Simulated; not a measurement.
One reagent, a row of partners

Four-centre ligand exchange: HF meets different compounds of B. Each row is one chosen step, not always the lowest open to these reactants.

Gas-phase electronic energies, without zero-point energy, by CCSD(T) at an estimated basis limit (MP2 extrapolated from triple and quadruple zeta, plus CCSD(T) − MP2 in triple zeta); the program, def2-TZVPP and QZVPP, frozen cores, on PBE0-D4/def2-TZVP structures. Extrapolation: Hartree–Fock as exp(−7.88 √X), correlation as X^−2.97. All energies, in kJ/mol, count from the separated reactants, without counterpoise correction; the start and end structures are the complexes reached by relaxing down from the saddle, and deeper ones may exist. Brackets give SMILES, or, where every atom is bracketed, only which atoms are joined. Steps whose reference was doubtful or whose search ended elsewhere are left out.

| reactants | products | broken | formed | start structure | saddle | end structure | saddle by PBE0-D4/TZ |
| --- | --- | --- | --- | --- | --- | --- | --- |
| C₂H₇B ([BH2][CH2][CH3]) + HF | BH₂F ([BH2][F]) + C₂H₆ (CC) | B–C, F–H | B–F, C–H | -11.4 | 71.3 | -148.9 | 46.5 |
| BNH₄ ([BH2][NH2]) + HF | BH₂F ([BH2][F]) + NH₃, still joined by a dative B–N bond | B–N, F–H | B–F, H–N | -19.4 | 50.7 | -88.5 | 33.2 |
| BCl₃ ([Cl][B]([Cl])[Cl]) + HF | BCl₂F ([F][B]([Cl])[Cl]) + HCl | B–Cl, F–H | B–F, Cl–H | -7.7 | ? | -62.2 | 58.9 |
| BHOF₂ ([OH][B]([F])[F]) + HF | BF₃ ([F][B]([F])[F]) + H₂O, still joined by a dative B–O bond | B–O, F–H | B–F, H–O | -23.8 | 66.8 | -45.9 | 50.0 |

**Question.** What is the height of the saddle for BCl₃ ([Cl][B]([Cl])[Cl]) + HF? (Judge from chemistry; the value comes from the calculation.)

**Answer.** The calculation gives: 77.3 kJ/mol relative to the separated reactants, the highest of the series; above its start structure the barrier is 77.3 − (-7.7) ≈ 85.0 kJ/mol.

**Question.** How do the PBE0-D4 saddles lie against the coupled-cluster estimate?

**Answer.** All lower, by 16.8 to 24.8 kJ/mol.

The T1 diagnostic stays at or below 0.013.

For scale, one of the runs: CCSD(T)/def2-TZVPP, 236 basis functions (an equivalent command: `dft run in.yaml --threads 4`). Time: 110 s of wall clock on 4 CPU threads; the host was shared. Peak host memory: 4.6 GiB.
